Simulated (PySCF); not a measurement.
CH6Cl3NSi2.
SMILES: `[SiH3]N[SiH2]C(Cl)(Cl)Cl`

Torsions of this conformer, `[SiH3:1][NH:2][SiH2:3][C:4]([Cl:5])([Cl:6])[Cl:7]`: Si1–N2–Si3–C4 80°, N2–Si3–C4–Cl5 60°.

The closed-shell ground state was solved at several levels (PySCF, density fitting, gas phase, non-relativistic). Isolated species at its PBE0-D3(BJ)/def2-SVP geometry (one conformer only).

| level | basis functions | total energy (Eh) | HOMO (eV) | LUMO (eV) | gap (eV) | dipole (D) |
| --- | --- | --- | --- | --- | --- | --- |
| wB97X-D/pcSseg-1 | 184 | -2055.9476 | -9.78 | 0.92 | 10.70 | 2.07 |
| PBE0/def2-SVPD | 217 | -2054.6193 | -7.88 | -0.98 | 6.90 | 1.82 |

(1) What might PBE0/pcSseg-1 (184 basis functions) give for the same quantities?

(2) Over all these levels, which gives the widest orbital gap and which the narrowest?

(3) How far do the dipole and the HOMO energy spread over the levels?

Answers

(1) Total energy -2055.1831 Eh, HOMO -7.89 eV, LUMO -0.87 eV, gap 7.02 eV, dipole 2.00 D.

(2) wB97X-D/pcSseg-1 (range-separated hybrid) has the widest, 10.70 eV, and PBE0/def2-SVPD (global hybrid, 25 % exact exchange) the narrowest, 6.90 eV. Functional and basis both differ between the two, so the spread mixes both effects.

(3) The dipole runs from 1.82 to 2.07 D (mean 1.96 D) and the HOMO from -9.78 to -7.88 eV.

The pairwise dispersion term of wB97X-D wasn't added to the energies; at a given geometry it leaves orbitals and properties as they are.

Wall time of the runs with 13 atoms in the input: PBE0/pcSseg-1 NMR shielding, 83 s; wB97X-D/pcSseg-1 NMR shielding, 94 s; TDDFT PBE0/def2-SVPD, 11 min. They ran on one thread of Intel Xeon at 2.5 GHz. Each time covers all that its run computed. The hosts were shared with other jobs.
